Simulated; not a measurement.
Results of a calculation; reference values are marked as such.
Question: Neutral dubnium: order these configurations by energy. Level of theory: scalar-relativistic Kohn-Sham, r2SCAN, spin-polarised, spherical densities, finite nucleus; meta-GGA in the generalised Kohn-Sham scheme; Fermi nuclear charge, rms radius of each element as measured or else 0.836 A^(1/3) + 0.57 fm (a radial shooting solver on a logarithmic mesh with Libxc functionals). Open shells are filled with parallel spins first. [Rn] 5f14 6d2 7s2 7p1; [Rn] 5f14 6d3 7s1 7p1; [Rn] 5f14 6d3 7s2; [Rn] 5f14 6d4 7s1.

Answer: From the lowest, in eV above it: [Rn] 5f14 6d3 7s2 0.000; [Rn] 5f14 6d4 7s1 0.997; [Rn] 5f14 6d2 7s2 7p1 2.837; [Rn] 5f14 6d3 7s1 7p1 3.434.

Cost: 4 timed runs behind this took 0.3 to 3.4 s of wall time each, on one thread (processor not recorded).
